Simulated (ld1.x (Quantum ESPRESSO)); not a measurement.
Cutoff test, Ca (Z = 20), TM semilocal

- Element: calcium
- Generator: ld1.x (Quantum ESPRESSO) 7.5
- Type: norm-conserving Troullier–Martins (semilocal form)
- Functional: BLYP
- Relativity: scalar-relativistic
- Frozen core: [Ne] 3s2
- Valence charge: 8
- Reference configuration: 3p6 3d0 4s1 4p0 (charge +1)
- Partial waves: 4s (bound): rc 2.35 bohr; 3d (bound, empty): rc 3.00 bohr; 3p (bound): rc 1.20 bohr
- Local potential: the p channel
- Core correction: a·sin(br)/r model core inside 1.00 bohr

The pseudo-atom Hamiltonian at the reference potential is diagonalised in spherical Bessel functions j_l(qr) that vanish at 20 bohr, with q² up to the cutoff. All-electron valence levels (Ry): 4s -0.6604, 3d -0.6078, 3p -2.5484, 4p -0.4335.

How do the lowest levels (Ry) of each channel move with the cutoff, and are there ghosts?

```tsv
cutoff (Ry)	s #1	d #1	d #2	p #1	p #2	Σ f·Δε (mRy)
8	-0.6464	-0.3281	-0.1232	-1.9876	-0.3737	3378.5
12	-0.6579	-0.4676	-0.1551	-2.3205	-0.4079	1369.6
21	-0.6595	-0.6009	-0.1715	-2.5271	-0.4311	128.3
30	-0.6601	-0.6076	-0.1723	-2.5419	-0.4335	39.3
45	-0.6603	-0.6077	-0.1723	-2.5442	-0.4336	24.9
55	-0.6603	-0.6078	-0.1723	-2.5465	-0.4338	11.6
80	-0.6604	-0.6078	-0.1723	-2.5482	-0.4340	0.9
100	-0.6604	-0.6078	-0.1723	-2.5483	-0.4340	0.7
400	-0.6604	-0.6078	-0.1723	-2.5484	-0.4340	0.0
```

Result: no extra level below or beside the all-electron valence levels (s, d, p tested); the semilocal form is local in each channel, so this says nothing of the separable form that plane-wave codes build from it; 10 mRy is reached at 60 Ry and 1 mRy at 80 Ry.

Time and hardware: the calculation behind this needed 2.5 s of wall time on one thread (processor not recorded).
